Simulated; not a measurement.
Computed with an electronic-structure code on PBE0-D4/def2-TZVP structures; ΔE is electronic, products minus reactants. CBS: MP2 limit from def2 TZ/QZ plus the TZ coupled-cluster correction, frozen cores. DFT in def2-TZVPP. B3LYP here is the variant with VWN-RPA as its local correlation; programs differ in this. def2 core potentials past Kr. For Te outer-core shells are correlated without core-valence functions, which leaves a few kJ/mol of doubt a bond. One conformer a species, not always the lowest.

Reaction (substitution at a C–O bond): `B/N=C\OCC` + H₂Te → `CC[TeH]` + `BN=CO`

```json
{"level": "PBE-D4", "ΔE (kJ/mol)": "-45.1"}
{"level": "r2SCAN-D4", "ΔE (kJ/mol)": "-41.1"}
{"level": "PBE0", "ΔE (kJ/mol)": "-43.4"}
{"level": "B3LYP", "ΔE (kJ/mol)": "-38.0"}
{"level": "MP2/def2-TZVPP", "ΔE (kJ/mol)": "-55.3"}
{"level": "HF/def2-QZVPP", "ΔE (kJ/mol)": "-31.5"}
{"level": "HF/CBS(def2)", "ΔE (kJ/mol)": "-31.5"}
{"level": "CCSD/CBS(def2)", "ΔE (kJ/mol)": "-49.7"}
```

Problem. What does CCSD(T)/CBS give? (Best estimate.)

Solution. The calculation gave: -51.6 kJ/mol. The listed levels differ from it by 6.5, 10.5, 8.2, 13.6, -3.7, 20.1, 20.1, 1.9 kJ/mol.

Largest T1 diagnostic among the species: 0.015.

The D4 term adds −3.4 kJ/mol with B3LYP and −1.3 kJ/mol with PBE0; it sums over pairs of atoms, weighted by their polarisabilities, and B3LYP, whose exchange is more repulsive, gets the larger term. In def2-TZVPP, CCSD(T) changes the Hartree–Fock value by −13.1 kJ/mol (the triples alone add −1.9 kJ/mol) and MP2 changes it by −24.0 kJ/mol.

CCSD(T)/CBS has its own doubt, a few kJ/mol and more with outer-core shells, so smaller differences from it don't rank the levels.

Wall times of runs on species here (3 to 14 atoms): PBE-D4/def2-TZVPP single point (4 runs), 0.3 to 3.1 s each on 2 to 4 threads; PBE0-D4/def2-TZVPP single point (4 runs), 0.25 to 3.5 s each on 2 to 4 threads; PBE0-D4/def2-TZVP relaxation (4 runs), 1.4 s to 2.2 min each on 2 to 4 threads; PBE0-D4/def2-TZVP vibrational analysis (3 runs), 1.5 s to 2 min each on 2 threads. They ran on Arm Neoverse N1 or Intel Xeon Platinum 8488C (where recorded). Some hosts were shared, so the times are rough. The program was a development build.
